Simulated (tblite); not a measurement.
C4H9FOSi.
Atom-mapped SMILES: `[OH:1][CH2:2][CH2:3]/[C:4]([SiH3:5])=[CH:6]/[F:7]` (hydrogens: H8 on O1; H9, H10 on C2; H11, H12 on C3; H13, H14, H15 on Si5; H16 on C6)

The geometry is computed with GFN2-xTB (gas phase).

(1) Give the optimised bond lengths and angles.

Results:

(1) 
| bond | length (Å) |
| --- | --- |
| O1–C2 | 1.406 |
| C2–C3 | 1.532 |
| C3–C4 | 1.499 |
| C4–Si5 | 1.897 |
| C4=C6 | 1.321 |
| C6–F7 | 1.348 |
| O1–H8 | 0.963 |
| C2–H9, C2–H10 | 1.096 |
| C3–H11, C3–H12 | 1.093 |
| Si5–H13 | 1.468 |
| Si5–H14, Si5–H15 | 1.461 |
| C6–H16 | 1.084 |

Bonds in one row agree within 0.01 Å and their mean is given. A selection of angles:
| angle | degrees |
| --- | --- |
| C2–O1–H8 | 109.0 |
| O1–C2–C3 | 112.0 |
| O1–C2–H9 | 105.5 |
| O1–C2–H10 | 110.7 |
| C3–C2–H9 | 109.7 |
| H9–C2–H10 | 108.6 |
| C2–C3–C4 | 109.6 |
| C2–C3–H11 | 109.3 |
| C4–C3–H11 | 111.3 |
| C4–C3–H12 | 109.4 |
| H11–C3–H12 | 108.3 |
| C3–C4–Si5 | 119.0 |
| C3–C4–C6 | 119.1 |
| Si5–C4–C6 | 121.9 |
| C4–Si5–H13 | 108.1 |
| C4–Si5–H15 | 111.0 |
| H13–Si5–H14 | 107.5 |
| H13–Si5–H15 | 113.2 |
| H14–Si5–H15 | 110.3 |
| C4–C6–F7 | 122.4 |
| C4–C6–H16 | 126.7 |
| F7–C6–H16 | 111.0 |

Dihedral angles: O1–C2–C3–C4 -59° (synclinal); C2–C3–C4–Si5 60° (synclinal); C3–C4–C6–F7 178° (antiperiplanar); H8–O1–C2–C3 -65° (synclinal). The mirror-image conformer, all signs reversed, is as good.

The C–C distances run from 1.321 Å (C4=C6, drawn double) to 1.532 Å (C2–C3, drawn single), a spread of 0.211 Å. O1 (alcohol oxygen) is bent (angle 109.0°). Si5 (SiH3 silicon) is distorted tetrahedral (angles from 106.5° to 113.2°). Of the pairs four or more bonds apart, O1···Si5 is among the closest relative to their van der Waals radii: 2.83 Å, 78 % of the sum of Bondi's values.

Point group: C1 (no symmetry element, even within 0.4 Å). Its GFN2-xTB frequencies are all real (lowest 45 cm⁻¹). The numbers are those of one conformer (H–O1–C2–C3 -65°, O1–C2–C3–C4 -59°, C2–C3–C4–Si5 60°).

Wall time of the runs with 16 atoms in the input: GFN2-xTB harmonic vibrations run, 0.83 s; GFN2-xTB geometry optimisation, 1.2 s. They ran on one thread of Arm Neoverse N1. Each time covers all that its run computed. The hosts were shared with other jobs, which can slow a run.
